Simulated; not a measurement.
Born–Oppenheimer molecular dynamics of BF$_{2}$H$_{3}$O (7 atoms, charge 0, multiplicity 1). It starts at the highest image of a converged band. Of that band: Neighbouring images differ by up to 1.9 eV, so the band resolves the path poorly. A vibrational analysis at the climbing image gives one clearly imaginary mode, 1465i cm⁻¹: a first-order saddle point.

All numbers below come from an electronic-structure code, RKS PBE0-D4/6-31G*.

| Property | Result |
| --- | --- |
| ensemble | NVE (velocity Verlet) |
| time step | 0.5 fs |
| steps asked | 200 |
| starting velocities drawn for | 100 K |
| seed | 10528 |

Frames 0.5 fs apart, positions in Å, forces in eV/Å.

Velocities at 35 fs (Å/ps):

```
B 2.27 -3.56 -21.79
O -2.33 2.07 10.64
H 3.34 -18.71 -10.08
F -7.13 3.45 0.79
F 6.95 1.69 3.37
H 1.86 -16.52 -24.77
H 10.94 -56.49 21.41
```

```xyz
7
Properties=species:S:1:pos:R:3:forces:R:3 time_fs=35 energy_less_start_eV=-0.705 T=1190
B 0.007 0.463 -0.340 -0.03 -0.83 0.70
O 0.028 0.072 1.886 0.35 -0.29 2.65
H -0.769 -0.464 1.936 -0.32 -0.11 -0.35
F 1.071 -0.344 -0.396 -0.09 0.92 -0.61
F -1.156 -0.235 -0.398 0.49 1.08 -0.14
H 0.066 1.705 -0.309 -0.10 -1.27 -0.26
H 0.380 -0.038 2.830 -0.30 0.50 -2.00
7
Properties=species:S:1:pos:R:3:forces:R:3 time_fs=35.5 energy_less_start_eV=-0.699 T=1181
B 0.008 0.461 -0.351 -0.12 -0.76 0.77
O 0.026 0.073 1.892 0.33 -0.48 2.92
H -0.768 -0.474 1.931 -0.18 -0.01 -0.35
F 1.068 -0.343 -0.396 0.13 0.76 -0.64
F -1.152 -0.234 -0.396 0.34 1.00 -0.18
H 0.067 1.696 -0.321 -0.09 -1.11 -0.27
H 0.385 -0.066 2.838 -0.42 0.59 -2.25
7
Properties=species:S:1:pos:R:3:forces:R:3 time_fs=36 energy_less_start_eV=-0.703 T=1188
B 0.009 0.459 -0.361 -0.21 -0.73 0.83
O 0.025 0.074 1.898 0.23 -0.67 3.01
H -0.767 -0.483 1.925 -0.02 0.12 -0.36
F 1.064 -0.341 -0.396 0.35 0.59 -0.67
F -1.149 -0.234 -0.395 0.19 0.91 -0.22
H 0.068 1.683 -0.335 -0.08 -0.88 -0.27
H 0.389 -0.092 2.841 -0.47 0.66 -2.32
7
Properties=species:S:1:pos:R:3:forces:R:3 time_fs=36.5 energy_less_start_eV=-0.717 T=1209
B 0.011 0.457 -0.372 -0.31 -0.74 0.89
O 0.024 0.075 1.904 0.07 -0.84 2.91
H -0.766 -0.493 1.917 0.14 0.25 -0.35
F 1.061 -0.339 -0.396 0.59 0.41 -0.69
F -1.145 -0.232 -0.393 0.03 0.82 -0.25
H 0.068 1.669 -0.349 -0.07 -0.60 -0.28
H 0.392 -0.116 2.838 -0.45 0.71 -2.22
7
Properties=species:S:1:pos:R:3:forces:R:3 time_fs=37 energy_less_start_eV=-0.737 T=1239
B 0.012 0.455 -0.382 -0.41 -0.79 0.94
O 0.023 0.076 1.911 -0.15 -0.95 2.64
H -0.765 -0.501 1.909 0.29 0.37 -0.34
F 1.058 -0.337 -0.396 0.84 0.22 -0.71
F -1.142 -0.231 -0.392 -0.14 0.72 -0.28
H 0.068 1.653 -0.363 -0.06 -0.27 -0.28
H 0.394 -0.139 2.830 -0.37 0.71 -1.95
7
Properties=species:S:1:pos:R:3:forces:R:3 time_fs=37.5 energy_less_start_eV=-0.756 T=1268
B 0.013 0.452 -0.392 -0.51 -0.85 0.98
O 0.022 0.076 1.918 -0.41 -0.99 2.19
H -0.763 -0.509 1.901 0.39 0.46 -0.33
F 1.054 -0.335 -0.396 1.09 0.03 -0.72
F -1.138 -0.230 -0.390 -0.31 0.61 -0.31
H 0.068 1.636 -0.379 -0.04 0.10 -0.29
H 0.395 -0.161 2.818 -0.21 0.65 -1.51
7
Properties=species:S:1:pos:R:3:forces:R:3 time_fs=38 energy_less_start_eV=-0.767 T=1284
B 0.013 0.449 -0.402 -0.61 -0.92 1.01
O 0.021 0.077 1.926 -0.71 -0.93 1.57
H -0.761 -0.516 1.891 0.46 0.53 -0.31
F 1.051 -0.333 -0.396 1.35 -0.17 -0.73
F -1.135 -0.228 -0.388 -0.50 0.49 -0.33
H 0.068 1.620 -0.395 -0.02 0.48 -0.30
H 0.395 -0.180 2.802 0.03 0.52 -0.91
7
Properties=species:S:1:pos:R:3:forces:R:3 time_fs=38.5 energy_less_start_eV=-0.762 T=1277
B 0.014 0.446 -0.412 -0.70 -0.97 1.03
O 0.020 0.077 1.933 -1.02 -0.75 0.82
H -0.757 -0.521 1.881 0.47 0.56 -0.29
F 1.048 -0.331 -0.396 1.60 -0.37 -0.73
F -1.131 -0.227 -0.387 -0.69 0.37 -0.34
H 0.068 1.604 -0.412 0.00 0.84 -0.31
H 0.396 -0.199 2.783 0.34 0.31 -0.18
7
Properties=species:S:1:pos:R:3:forces:R:3 time_fs=39 energy_less_start_eV=-0.741 T=1244
B 0.014 0.443 -0.421 -0.77 -0.96 1.05
O 0.018 0.077 1.942 -1.33 -0.47 0.01
H -0.752 -0.525 1.870 0.43 0.55 -0.26
F 1.045 -0.329 -0.396 1.85 -0.57 -0.72
F -1.128 -0.225 -0.386 -0.88 0.25 -0.35
H 0.068 1.591 -0.429 0.01 1.16 -0.33
H 0.398 -0.216 2.764 0.70 0.04 0.60
7
Properties=species:S:1:pos:R:3:forces:R:3 time_fs=39.5 energy_less_start_eV=-0.708 T=1196
B 0.015 0.440 -0.430 -0.83 -0.87 1.06
O 0.017 0.077 1.949 -1.58 -0.12 -0.72
H -0.746 -0.528 1.858 0.34 0.49 -0.24
F 1.042 -0.327 -0.396 2.10 -0.77 -0.70
F -1.125 -0.224 -0.384 -1.08 0.12 -0.35
H 0.068 1.581 -0.447 0.02 1.39 -0.35
H 0.401 -0.234 2.747 1.04 -0.26 1.30
7
Properties=species:S:1:pos:R:3:forces:R:3 time_fs=40 energy_less_start_eV=-0.679 T=1151
B 0.015 0.436 -0.439 -0.87 -0.67 1.05
O 0.015 0.077 1.957 -1.70 0.23 -1.21
H -0.739 -0.529 1.846 0.22 0.40 -0.22
F 1.040 -0.325 -0.397 2.33 -0.95 -0.68
F -1.121 -0.222 -0.383 -1.29 -0.01 -0.35
H 0.068 1.574 -0.467 0.02 1.51 -0.36
H 0.406 -0.252 2.733 1.29 -0.51 1.77
7
Properties=species:S:1:pos:R:3:forces:R:3 time_fs=40.5 energy_less_start_eV=-0.664 T=1129
B 0.015 0.433 -0.448 -0.89 -0.35 1.03
O 0.013 0.078 1.965 -1.62 0.50 -1.35
H -0.732 -0.530 1.833 0.07 0.27 -0.20
F 1.038 -0.323 -0.397 2.55 -1.12 -0.65
F -1.118 -0.221 -0.382 -1.50 -0.14 -0.34
H 0.068 1.570 -0.487 0.02 1.50 -0.38
H 0.415 -0.272 2.723 1.36 -0.65 1.88
```

Of the whole run (100 fs, mean temperature of the second half 1067 K): The conserved energy stayed within 0.23 meV per atom of its start (net change -0.047 meV per atom), so the integration is sound. The kinetic energy rose, since the run started high on the potential surface and went downhill. It ends in pieces (BF2H + H2O), so much of that is their flight and rotation, not heat. A run of 0.1 ps of so small a system gives no equilibrium averages. The orbitals stay closed-shell, which can raise the energy where a bond breaks towards radicals; this wasn't checked here.

Run time: 5 min on 1 thread of Arm Neoverse V2, with other jobs on the host, peak memory 0.11 GiB.
